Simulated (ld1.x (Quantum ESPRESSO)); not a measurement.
**PBE TM dataset for ruthenium (Ru), scalar-relativistic all-electron reference.**

| Item | Value |
| --- | --- |
| Element | Ru (Z = 44) |
| Generator | ld1.x (Quantum ESPRESSO) 7.5 |
| Type | norm-conserving Troullier–Martins (Kleinman–Bylander form) |
| Functional | PBE |
| Relativity | scalar-relativistic |
| Frozen core | [Kr] |
| Valence charge | 8 |
| Reference configuration | 4d6.5 5s0 5p0 (charge +1.5) |
| Partial waves | 5s (bound, empty): rc 2.60 bohr; 5p (bound, empty): rc 3.40 bohr; 4d (bound): rc 1.60 bohr |
| Local potential | the d channel |
| Core correction | none |

All-electron outer shells of the reference configuration (PBE, scalar-relativistic, ld1.x):

| shell | level (eV) | outermost node (bohr) | outermost maximum (bohr) |
| --- | --- | --- | --- |
| 4p | -59.88 | 0.49 | 0.98 |
| 4d | -18.11 | 0.48 | 1.21 |
| 5s | -14.62 | 1.23 | 2.50 |
| 5p | -9.62 | 1.38 | 3.09 |

Results:

```json
{"Cutoffs needed": "50 Ry and 70 Ry (the cutoffs (Ry, on a coarse ladder) from which the occupation-weighted sum of valence levels, in a spherical-Bessel basis at the reference potential, stays within 10 and 1 mRy of its value at 400 Ry)", "Ghost test": "ghost states, extra bound levels that the all-electron valence spectrum of the same l lacks: s at -113.0 eV, p at -38.8 eV; a true bound ghost makes a file unfit for plane-wave use (spherical-Bessel basis up to 400 Ry, 20 bohr box)", "Largest excitation error": "-91 meV (all-electron minus pseudo) for 4d5 5s0 5p0, out of 7 test configurations"}
```

Generation and tests took about 1.9 s on one core of a shared server CPU.
